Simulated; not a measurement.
Compare A (`C=COC[SiH3]`) with its isomer B (`C[Si]1(C)CO1`).

Program: an electronic-structure code. Geometries: PBE0-D4/def2-TZVP. ΔE: electronic, gas phase. CCSD(T)/CBS is the MP2 limit (def2-TZVPP, def2-QZVPP) plus CCSD(T) − MP2 in def2-TZVPP, frozen cores. Functionals use def2-TZVPP. B3LYP here is the variant with VWN-RPA as its local correlation; programs differ in this. One conformer a species, not always the lowest.

A:

Z-matrix (Å, degrees):
```
C
Si 1 1.888
O 1 1.416 2 108.5
H 1 1.099 2 110.3 3 121.0
H 1 1.099 2 110.4 3 -121.0
H 2 1.485 1 110.3 3 -60.6
H 2 1.487 1 107.7 3 180.0
H 2 1.485 1 110.3 3 60.6
C 3 1.347 1 116.8 2 179.9
C 9 1.329 3 128.0 1 0.0
H 9 1.085 3 110.0 1 -180.0
H 10 1.081 9 118.6 3 -180.0
H 10 1.081 9 123.5 3 0.0
```

B:

```xyz
13

C    -0.105   -1.758   -0.301
Si   -0.038    0.087   -0.126
C     1.346    0.687    0.954
C    -1.459    1.131   -0.516
O    -0.356    0.978   -1.494
H    -0.230   -2.240    0.672
H     0.821   -2.137   -0.742
H    -0.936   -2.051   -0.944
H     1.262    0.276    1.963
H     1.335    1.776    1.020
H     2.313    0.376    0.549
H    -1.553    2.152   -0.151
H    -2.400    0.725   -0.884
```

Which isomer does CCSD(T)/CBS put lower? Give the gap. (Best estimate.)

The calculation gave: B, by 41.2 kcal/mol.

Give E(B) − E(A) in kcal/mol with BLYP-D4, PBE-D4, PBE0-D4, B3LYP-D4, HF/def2-TZVPP, MP2/def2-TZVPP, B2PLYP. (An estimate is asked.)

The program gave: BLYP-D4 -36.4, PBE-D4 -41.0, PBE0-D4 -42.2, B3LYP-D4 -37.9, HF/def2-TZVPP -32.9, MP2/def2-TZVPP -44.1, B2PLYP -39.7. None reverses the order clearly.

Does the order hold for the free energy at 298.15 K (harmonic terms from PBE0-D4)? (Best estimate.)

The program gave: Yes: G(B) − G(A) = -38.4 kcal/mol, for one conformer each.

Largest T1 diagnostic: 0.013.

At CCSD(T), def2-SVP lies +13.3 kcal/mol from the extrapolated value and def2-TZVPP +1.3 kcal/mol. From BLYP to BHLYP (50 % exact exchange), in def2-TZVPP and without D4, E(B) − E(A) moves by −1.6 kcal/mol.

Wall times of runs on species here (13 atoms): BLYP-D4/def2-TZVPP single point (2 runs), 3.5 to 3.6 s each; PBE0-D4/def2-TZVPP single point (2 runs), 4.8 to 5.5 s each; B3LYP-D4/def2-TZVPP single point (2 runs), 6 to 8.5 s each; MP2/def2-QZVPP single point (2 runs), 27 to 46 s each; PBE0-D4/def2-TZVP relaxation (2 runs), 19 to 59 s each; CCSD(T)/def2-TZVPP single point (2 runs), 3.5 to 5.8 min each. They ran on 4 threads of Arm Neoverse N1 or Arm Neoverse V2. The hosts were shared, so the times are rough. The program was a development build.
